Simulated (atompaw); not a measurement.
**Ge (Z = 32): PAW (atompaw) pseudisation with PBE, scalar-relativistic reference atom.**

germanium (Ge), PAW, made with atompaw 4.2.0.5 (PBE, scalar-relativistic). Core [Ar] 3d10, reference 4s2 4p0 (charge +2). Waves: 4s (bound): rc 1.65 bohr; 4s channel at -1.05 Ry: rc 1.65 bohr; 4p (bound, empty): rc 1.65 bohr; 4p channel at -0.75 Ry: rc 1.65 bohr; 4d channel at 0.4 Ry: rc 1.65 bohr. Local part: troulliermartins scheme with l = 3 at 0.5 Ry, radius 1.45 bohr. Core correction: smooth core density matched at 1.45 bohr. Augmentation charge: sinc compensation charge, radius 1.20 bohr; PAW radius 1.65 bohr; waves and projectors: custom polynom vanderbiltortho.

All-electron outer shells of the reference configuration (PBE, scalar-relativistic, ld1.x):

| shell | level (eV) | outermost node (bohr) | outermost maximum (bohr) |
| --- | --- | --- | --- |
| 4s | -29.25 | 0.77 | 1.66 |
| 4p | -19.81 | 0.81 | 1.98 |

Problem. Estimate the cutoffs (Ry, on a coarse ladder) from which the occupation-weighted sum of valence levels, in a spherical-Bessel basis at the reference potential, stays within 10 and 1 mRy of its value at 400 Ry.

Solution. 18 Ry and 25 Ry.

Problem. Does the potential have ghost states?

Solution. Ghost states, extra bound levels that the all-electron valence spectrum of the same l lacks: s at -237.8 eV, p at -107.8 eV. A true bound ghost makes a file unfit for plane-wave use.

Problem. Is the overlap operator S = 1 + Σ q|β⟩⟨β| positive definite (Bessel basis up to 400 Ry)?

Solution. Yes: its lowest eigenvalue is 0.20 (s channel).

Cost: the atompaw run behind this took 1.9 s (wall time) on one thread (processor not recorded).
